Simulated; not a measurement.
Frontier orbitals of C$_{2}$H$_{5}$AlO, SMILES `C=C[O][AlH2]`.

```xyz
9

C    -1.646   -0.978    0.307
C    -0.705   -0.045    0.277
O     0.500   -0.227   -0.291
Al    1.879    0.746   -0.494
H    -2.595   -0.768    0.780
H    -1.486   -1.954   -0.136
H    -0.873    0.936    0.725
H     3.083    0.070   -1.249
H     1.842    2.220    0.079
```

The species carries charge 0 and has multiplicity 1. Geometry: relaxed with PBE0-D4/def2-TZVP. It is one conformer, not always the lowest. Basis def2-TZVPP.

```csv
functional,HOMO (eV),LUMO (eV)
B97M-V,-5.89,-1.97
```

(1) Give HOMO and LUMO (eV) with LDA (SPW92), PBE, revPBE, BLYP, r2SCAN, PBE0, B3LYP, r2SCANh, r2SCAN0, HSE06 (plane-wave form), BHLYP, CAM-B3LYP, LC-ωPBE, ωB97X-V, ωB97M-V, HF. (An estimate is asked.)

## Answers

(1) The calculation gave: 
```csv
functional,HOMO,LUMO
LDA (SPW92),-5.89,-2.29
PBE,-5.68,-2.06
revPBE,-5.60,-1.97
BLYP,-5.53,-1.96
r2SCAN,-5.85,-1.71
PBE0,-6.78,-1.29
B3LYP,-6.57,-1.51
r2SCANh,-6.27,-1.45
r2SCAN0,-6.91,-1.07
HSE06 (plane-wave form),-6.38,-1.65
BHLYP,-7.76,-0.54
CAM-B3LYP,-8.12,-0.39
LC-ωPBE,-9.49,0.72
ωB97X-V,-9.10,0.60
ωB97M-V,-9.02,0.30
HF,-9.25,1.34
```

B3LYP here is the variant with VWN-RPA as its local correlation; programs differ in this. LC-ωPBE has ω = 0.4 bohr⁻¹. Positive LUMOs are unbound and depend on the basis.

Wall times of runs on this molecule (9 atoms): LC-wPBE/def2-TZVPP single point, 3 s; PBE0-D4/def2-TZVPP single point, 3.2 s; wB97X-V/def2-TZVPP single point, 9.5 s; wB97M-V/def2-TZVPP single point, 13 s; PBE0-D4/def2-TZVP relaxation, 37 s; PBE0-D4/def2-TZVP vibrational analysis, 2.1 min. They ran on 2 threads of Arm Neoverse V1. The hosts were shared, so the times are rough. The program was a development build.
